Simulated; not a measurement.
Input (PBE0/def2-TZVP):

Input:
```yaml
crystal:
  periodic: [false, false, false]
  atoms:
    - {symbol: C, position_ang: [-2.35417190, 0.07608942, -0.07374204]}
    - {symbol: C, position_ang: [-1.13845496, 0.18525793, 0.47864528]}
    - {symbol: C, position_ang: [0.10161686, -0.69758492, 0.18502119]}
    - {symbol: C, position_ang: [1.30038884, 0.05204366, -0.18558989]}
    - {symbol: N, position_ang: [2.22369139, 0.68716770, -0.46635726]}
    - {symbol: H, position_ang: [-2.33933676, -0.74094104, -0.83540601]}
    - {symbol: H, position_ang: [-0.91162219, 0.93051683, 1.25082103]}
    - {symbol: H, position_ang: [-0.14448421, -1.38124696, -0.63127198]}
    - {symbol: H, position_ang: [0.37333025, -1.31333932, 1.05435056]}
basis:
  gaussian:
    orbitals: def2-TZVP
hamiltonian:
  xc: {name: PBE0}
total_charge: -1
```

End of the output:

```
WARN dft: RAYON_NUM_THREADS=4 ignored (pool sized by the plan → 4); use --threads N
Functional definition: PBE0
integrals: 0.08 GiB planned
1051 factors; their error is unknown
mean field: 0.78 GiB planned
mean field evaluation 1: about -5689.5686 eV, gradient 5.1e1 eV
mean field evaluation 2: about -5657.2737 eV, gradient 1.0e2 eV
mean field evaluation 4: about -5695.6849 eV, gradient 8.5e0 eV
mean field evaluation 8: about -5695.8554 eV, gradient 3.1e-1 eV
mean field evaluation 16: about -5695.8588 eV, gradient 4.0e-4 eV
mean field -5695.85878997 eV, -209.3189497395 hartree, gradient 1.2e-5 eV, S^2 0.000000; 0 other end points of the search recorded, 0 dependent functions left out
reference -5695.85881615 eV, -209.3189507016 hartree; 18, 18 occupied and 161, 161 virtual orbitals, 1051 factors
Total energy: -5695.85881615 eV, -209.3189507016 hartree
```
